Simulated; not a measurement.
Correlation energies from several functionals, in hartree. Species: Al3+ [Ne]; Sr [Kr] 5s2. All-electron calculation, non-relativistic Kohn-Sham, exchange-only PBE, spin-polarised, spherical densities, point nucleus. Program: a radial shooting solver on a logarithmic mesh with Libxc functionals. Every spin shell is full or empty, so the densities are truly spherical. Functionals are evaluated on that one density, not self-consistently.

functional,Al3+,Sr
PW92,-0.84846,-3.4390
Chachiyo,-0.83338,-3.3904
PBE,-0.38208,-1.8461
PBEsol,-0.45037,-2.1112
LYP,-0.42120,-1.8339
P86,-0.43090,-2.1101
PW91,-0.42299,-2.0031
AM05,-0.76551,-3.1785
TPSS,-0.38546,-1.8506
revTPSS,-0.39465,-1.8804
SCAN,-0.37203,-1.8545
r2SCAN,-0.37532,-1.8701
B95,-0.45280,-2.2292
Tao-Mo,-0.34591,-1.7661

Time and hardware: of two timed runs behind this, the shorter took 0.08 s of wall time and the longer 0.17 s, on one thread (processor not recorded).
